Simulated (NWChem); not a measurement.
```tsv
	SMILES	formula	geometry optimised at
A	O[SiH2][SiH2]F	Si2H5OF	B3LYP/6-31G* (spherical d)
B	[NH2][Ge@H]([OH])[Cl]	GeNH4OCl	PBE0/def2-SVP
C	CBI	CH4BI	PBE0/def2-SVP
D	[O+]#[C-]->[AgH]	CHAgO	PBE0/def2-SVP
```

Q: Rank by vertical ionisation energy (ΔSCF), lowest first, as NWChem gives it at M06-2X/def2-SVPD; def2 core potentials past Kr. Flexible species stand in one conformer each, which need not be the lowest.

A: D (8.85 eV), C (9.58 eV), A (10.30 eV), B (10.64 eV)
